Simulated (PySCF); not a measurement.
```xyz
6

C      0.7301    -0.2509     0.5055
Si    -0.6138     0.2109    -0.4249
H      1.5630     0.4184     0.6875
H     -0.7337     1.5488    -1.0430
H      0.8099    -1.2338     0.9551
H     -1.7555    -0.6935    -0.6802
```

Charge 0, multiplicity 1.

Question: Give the Mulliken and meta-Löwdin atomic charges from PBE0-D3(BJ)/def2-TZVP run with PySCF.

Answer: 
| atom | Mulliken (e) | meta-Löwdin (e) |
|---|---|---|
| C1 | -0.46 | -0.60 |
| Si2 | 0.15 | 0.44 |
| H3 | 0.15 | 0.15 |
| H4 | 0.01 | -0.07 |
| H5 | 0.15 | 0.15 |
| H6 | 0.01 | -0.07 |
